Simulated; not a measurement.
Values are calculated unless marked as measured or tabulated.
Cd4+, configuration [Kr] 4d8 (the NIST ground configuration). Code: a radial shooting solver on a logarithmic mesh with Libxc functionals. Model: Dirac Kohn-Sham, PBEsol, spin-unpolarised, spherical densities, finite nucleus; open shells fill j = l - 1/2 first; Fermi nuclear charge, rms radius 4.6087 fm.

Unscreened Slater integrals over Kohn-Sham orbitals (eV). Large and small components are both included.

\begin{tabular}{lr}
integral & value \\ \hline
F0(4d5/2,4d5/2) & 21.248 \\
F2(4d5/2,4d5/2) & 10.742 \\
F4(4d5/2,4d5/2) & 7.0879 \\
F0(4d5/2,4d3/2) & 21.356 \\
F2(4d5/2,4d3/2) & 10.793 \\
G2(4d5/2,4d3/2) & 10.786 \\
G4(4d5/2,4d3/2) & 7.1179 \\
F0(4d5/2,4p3/2) & 23.156 \\
F2(4d5/2,4p3/2) & 11.660 \\
G1(4d5/2,4p3/2) & 14.785 \\
G3(4d5/2,4p3/2) & 9.1031 \\
F0(4d5/2,4p1/2) & 23.430 \\
G3(4d5/2,4p1/2) & 9.0509 \\
F0(4d3/2,4d3/2) & 21.465 \\
F2(4d3/2,4d3/2) & 10.847 \\
F0(4d3/2,4p3/2) & 23.296 \\
F2(4d3/2,4p3/2) & 11.757 \\
G1(4d3/2,4p3/2) & 14.931 \\
G3(4d3/2,4p3/2) & 9.1970 \\
F0(4d3/2,4p1/2) & 23.576 \\
G1(4d3/2,4p1/2) & 14.899 \\
F0(4p3/2,4p3/2) & 25.687 \\
F2(4p3/2,4p3/2) & 13.487 \\
F0(4p3/2,4p1/2) & 26.069 \\
G2(4p3/2,4p1/2) & 13.641 \\
F0(4p1/2,4p1/2) & 26.474 \\
\end{tabular}

The run behind this needed 0.14 s of wall time on one thread (processor not recorded).
